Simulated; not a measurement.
Calculated with an electronic-structure code (gas phase, PBE0-D4/def2-TZVP geometries, no zero-point term in ΔE). CBS: MP2 limit from def2 TZ/QZ plus the TZ coupled-cluster correction, frozen cores. Functionals use def2-TZVPP. Elements past krypton have def2 core potentials. For Sn outer-core shells are correlated without core-valence functions, which leaves a few kJ/mol of doubt a bond. Each species was taken in one conformer, which may not be the lowest.

Reaction (substitution at a C–Sn bond): `[CH3][SnH2][SiH2]F` + `C=C(O)Cl` → `C=C(Cl)OC` + `F[SiH2][SnH3]`

`[CH3][SnH2][SiH2]F`:

```xyz
11

C     1.345    0.908   -1.074
Sn    0.405   -0.831   -0.242
Si   -1.627   -0.174    1.189
F    -1.145    0.830    2.351
H     2.215    0.610   -1.660
H     1.664    1.574   -0.273
H     0.643    1.436   -1.719
H    -0.113   -1.859   -1.510
H     1.539   -1.695    0.704
H    -2.270   -1.342    1.847
H    -2.656    0.542    0.388
```

`C=C(O)Cl`:

Z-matrix (Å, degrees):
```
C
C 1 1.327
H 1 1.078 2 120.8
H 1 1.083 2 120.4 3 -180.0
O 2 1.343 1 127.4 3 180.0
Cl 2 1.717 1 122.4 3 -0.0
H 5 0.964 2 108.5 1 -0.0
```

`C=C(Cl)OC`:

Z-matrix (Å, degrees):
```
C
O 1 1.420
H 1 1.088 2 105.9
H 1 1.092 2 111.1 3 -119.1
H 1 1.094 2 110.6 3 118.9
C 2 1.336 1 117.3 3 -176.7
Cl 6 1.746 2 115.6 1 -52.9
C 6 1.324 2 123.4 1 131.0
H 8 1.082 6 119.0 2 -4.9
H 8 1.079 6 121.1 2 173.6
```

`F[SiH2][SnH3]`:

Cartesian coordinates in Å:
```
F -0.532 2.095 0.970
Si 0.557 1.151 0.258
Sn -0.509 -1.126 -0.263
H 1.010 1.839 -0.979
H 1.711 1.016 1.184
H -1.030 -1.897 1.167
H -1.847 -0.947 -1.307
H 0.641 -2.131 -1.029
```

| level | ΔE (kcal/mol) | difference from CCSD(T)/CBS |
| --- | --- | --- |
| PBE-D4 | 15.4 | -2.0 |
| r2SCAN-D4 | 15.5 | -1.9 |
| r2SCAN | 15.5 | -1.9 |
| PBE0 | 15.9 | -1.5 |
| MP2/def2-TZVPP | 18.1 | 0.7 |
| HF/def2-QZVPP | 13.2 | -4.2 |
| MP2/def2-QZVPP | 18.8 | 1.4 |
| HF/CBS(def2) | 13.2 | -4.2 |
| MP2/CBS(def2) | 19.4 | 2.0 |
| CCSD/CBS(def2) | 17.3 | -0.1 |
| CCSD(T)/CBS | 17.4 | 0 |

Largest T1 diagnostic among the species: 0.013.

In def2-TZVPP, CCSD(T) changes the Hartree–Fock value by +2.9 kcal/mol (the triples alone add +0.1 kcal/mol) and MP2 changes it by +4.9 kcal/mol.

CCSD(T)/CBS has its own doubt, a few kJ/mol and more with outer-core shells, so smaller differences from it don't rank the levels.

Wall times of runs on species here (7 to 11 atoms): PBE-D4/def2-TZVPP single point (4 runs), 1.2 to 2.8 s each on 2 to 4 threads; PBE0-D4/def2-TZVPP single point (4 runs), 1.4 to 3.2 s each on 2 to 4 threads; r2SCAN-D4/def2-TZVPP single point (4 runs), 1.9 to 5.5 s each on 2 to 4 threads; PBE0-D4/def2-TZVP relaxation (4 runs), 10 to 26 s each on 2 to 4 threads; PBE0-D4/def2-TZVP vibrational analysis (2 runs), 44 s to 1.8 min each on 2 threads; CCSD(T)/def2-TZVPP single point (4 runs), 20 s to 3.8 min each on 2 to 4 threads. They ran on various Arm Neoverse and Intel Xeon processors. The hosts were shared, and the program was a development build.
